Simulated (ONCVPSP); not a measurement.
## Pseudopotential generation for As: ONCV, PBE, scalar-relativistic.

* Element: arsenic
* Generator: ONCVPSP 4.0.1
* Type: optimised norm-conserving Vanderbilt (ONCV)
* Functional: PBE
* Relativity: scalar-relativistic
* Frozen core: [Ne]
* Valence charge: 23
* Reference configuration: 3s2 3p6 3d10 4s2 (charge +3)
* Partial waves: 3s+4s: rc 1.15 bohr, ncon 4, nbas 7, qcut 9.5 1/bohr, 3 projectors, debl 2.7 Ha; 3p: rc 0.75 bohr, ncon 4, nbas 7, qcut 21 1/bohr, 2 projectors, debl 0.7 Ha; 3d: rc 0.75 bohr, ncon 5, nbas 10, qcut 22.6 1/bohr, 1 projector; f scattering state at 0.04 Ha: rc 1.05 bohr, ncon 4, nbas 8, qcut 10 1/bohr, local
* Local potential: the f channel
* Core correction: Teter function, fcfact 2, rcfact 1.25

All-electron outer shells of the reference configuration (PBE, scalar-relativistic, ld1.x):

```tsv
shell	level (eV)	outermost node (bohr)	outermost maximum (bohr)
2p	-1338.35	–	0.14
3s	-224.72	0.25	0.52
3p	-168.08	0.22	0.52
3d	-74.92	–	0.47
4s	-44.43	0.73	1.53
```

Q: Is a potential produced?

A: No. ONCVPSP 4.0.1 stopped with "test_data: rc < rc(lloc) for l = 1. Not allowed.": the input breaks a rule of the program: no channel may have a smaller radius than the local channel.

Timing: the ONCVPSP run behind this lasted 0.02 s of wall time on one thread (processor not recorded).
